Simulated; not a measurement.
Results of a calculation; reference values are marked as such.
Ionisation ladder of mendelevium, from Md LXVII to Md LXXXVIII. Each ion is in the ground configuration listed by NIST, and IE = E(next ion) - E(this ion). Code: a radial shooting solver on a logarithmic mesh with Libxc functionals. Model: scalar-relativistic Kohn-Sham, PBE, spin-unpolarised, spherical densities, point nucleus.

species	configuration	IE, Delta-SCF (eV)	-e(HOMO) (eV)	HOMO	<r> HOMO (bohr)	IE, NIST (eV)	kind	error (eV)
Md LXVII	[Ar] 3d10 4s2 4p5	4939.1	4899.9	4p	0.266	4800	theory	+139.1
Md LXVIII	[Ar] 3d10 4s2 4p4	5026.2	4986.8	4p	0.265	4890	theory	+136.2
Md LXIX	[Ar] 3d10 4s2 4p3	5113.4	5073.9	4p	0.264	4970	theory	+143.4
Md LXX	[Ar] 3d10 4s2 4p2	5200.6	5161.0	4p	0.263	5580	theory	-379.4
Md LXXI	[Ar] 3d10 4s2 4p1	5287.9	5248.2	4p	0.262	5680	theory	-392.1
Md LXXII	[Ar] 3d10 4s2	5977.3	5934.6	4s	0.247	5930	theory	+47.3
Md LXXIII	[Ar] 3d10 4s1	6070.7	6027.5	4s	0.246	6030	theory	+40.7
Md LXXIV	[Ar] 3d10	9563.4	9472.9	3d	0.119	9430	theory	+133.4
Md LXXV	[Ar] 3d9	9759.0	9667.9	3d	0.118	9620	theory	+139.0
Md LXXVI	[Ar] 3d8	9956.2	9864.3	3d	0.118	9810	theory	+146.2
Md LXXVII	[Ar] 3d7	10154.8	10062.1	3d	0.117	10020	theory	+134.8
Md LXXVIII	[Ar] 3d6	10354.8	10261.4	3d	0.116	10220	theory	+134.8
Md LXXIX	[Ar] 3d5	10556.2	10462.1	3d	0.116	10410	theory	+146.2
Md LXXX	[Ar] 3d4	10759.0	10664.2	3d	0.115	10930	theory	-171.0
Md LXXXI	[Ar] 3d3	10963.1	10867.6	3d	0.115	11130	theory	-166.9
Md LXXXII	[Ar] 3d2	11168.4	11072.2	3d	0.114	11350	theory	-181.6
Md LXXXIII	[Ar] 3d1	11375.0	11278.2	3d	0.113	11560	theory	-185.0
Md LXXXIV	[Ar]	12556.9	12474.0	3p	0.126	12130	theory	+426.9
Md LXXXV	[Ne] 3s2 3p5	12743.9	12660.3	3p	0.125	12310	theory	+433.9
Md LXXXVI	[Ne] 3s2 3p4	12931.2	12847.0	3p	0.125	12500	theory	+431.2
Md LXXXVII	[Ne] 3s2 3p3	13118.6	13033.9	3p	0.124	12680	theory	+438.6
Md LXXXVIII	[Ne] 3s2 3p2	13305.9	13220.7	3p	0.124	14560	theory	-1254.1

Reference values: NIST Atomic Spectra Database (exp. = measured, semi-emp. = semi-empirical, theory = theoretical value adopted there). The ionisation energy per charge of the ion left behind rises most, in proportion, at Md LXXIV ([Ar] 3d10), from 83.161 to 129.23 eV. Spin polarisation and multiplet splitting are left out, so open shells lie too high by an amount that depends on their filling. Spin-orbit splitting is averaged out at the scalar-relativistic level.

Beside tabulated values, note that spin-unpolarised runs miss the spin-polarisation part of the exchange energy of open shells, and scalar-relativistic runs lack spin-orbit coupling.

Run times: 23 timed runs behind this took 0.07 to 0.12 s of wall time each (median 0.09 s), on one thread (processor not recorded).
